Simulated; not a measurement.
Reaction (substitution at a C–B bond): `OBCS[SiH3]` + CH₃OH → `COCS[SiH3]` + `BO`

Program: an electronic-structure code. Geometries: PBE0-D4/def2-TZVP. ΔE: electronic, gas phase. CCSD(T)/CBS is the MP2 limit (def2-TZVPP, def2-QZVPP) plus CCSD(T) − MP2 in def2-TZVPP, frozen cores. This one scheme is used for every species. DFT in def2-TZVPP. B3LYP here is the variant with VWN-RPA as its local correlation; programs differ in this. Each species was taken in one conformer, which may not be the lowest.

```
             level  ΔE (kcal/mol)
           PBE0-D4           16.2
          B3LYP-D4           14.4
CCSD(T)/def2-TZVPP           15.6
     HF/def2-QZVPP           16.1
```

Q: What does CCSD(T)/CBS give? (Best estimate.)

A: Computed: +16.5 kcal/mol. The listed levels differ from it by -0.3, -2.1, -0.9, -0.4 kcal/mol.

Largest T1 diagnostic among the species: 0.014.

From PBE to PBE0 (25 % exact exchange), in def2-TZVPP and without D4, ΔE moves by +1.1 kcal/mol. The D4 term adds −1.2 kcal/mol with B3LYP and −0.7 kcal/mol with PBE0; it sums over pairs of atoms, weighted by their polarisabilities, and B3LYP, whose exchange is more repulsive, gets the larger term.

CCSD(T)/CBS has its own doubt, a few kJ/mol and more with outer-core shells, so smaller differences from it don't rank the levels.

Wall-clock times of runs on species here (5 to 13 atoms): PBE0-D4/def2-TZVPP single point (4 runs), 0.65 to 4.9 s each; CCSD(T)/def2-TZVPP single point (4 runs), 2.5 s to 3.1 min each. They ran on 2 to 4 threads of AMD EPYC 7R43 or Intel Xeon Platinum 8259CL (where recorded). Some hosts were shared with other jobs. The program was a development build.
